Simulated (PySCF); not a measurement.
Give a PBE0-D3(BJ)/def2-SVP geometry of `CO[SiH2][TeH]`.

```xyz
10
CH6OSiTe angstrom
C     -1.5510   -0.7493   -0.3588
O     -0.1788   -0.7419   -0.0690
Si     0.7067    0.6446    0.1601
Te     3.1133    0.0798    0.4111
H     -1.7918   -0.1437   -1.2526
H     -2.1544   -0.3679    0.4856
H     -1.8621   -1.7857   -0.5570
H      0.4984    1.5657   -0.9991
H      0.3266    1.3364    1.4301
H      3.2447   -0.2594   -1.2139
```

Any rigid rotation of these coordinates is as good. Atoms count from 1 in this order. O2 (silyl ether oxygen) is bent (angle 123.7°). Si3 (oxygen-bound silicon) is distorted tetrahedral (angles from 105.4° to 111.6°).

Bonds between heavy atoms (Å): C1–O2 1.403, O2–Si3 1.661, Si3–Te4 2.485.

Computed, not measured: PBE0-D3(BJ)/def2-SVP geometry optimisation, gas phase, def2 core potentials past Kr (PySCF 2.14.0).

PBE0-D3(BJ)/def2-SVP frequencies: not computed here. The numbers are those of one conformer (C1–O2–Si3–Te4 -174°, O2–Si3–Te4–H 73°).

The run took 49 s wall on one thread, Arm Neoverse V1 (aarch64), shared host with 64 logical CPUs at a one-minute load of 26, and the process peaked at 0.43 GiB of memory. This is the geometry optimisation.
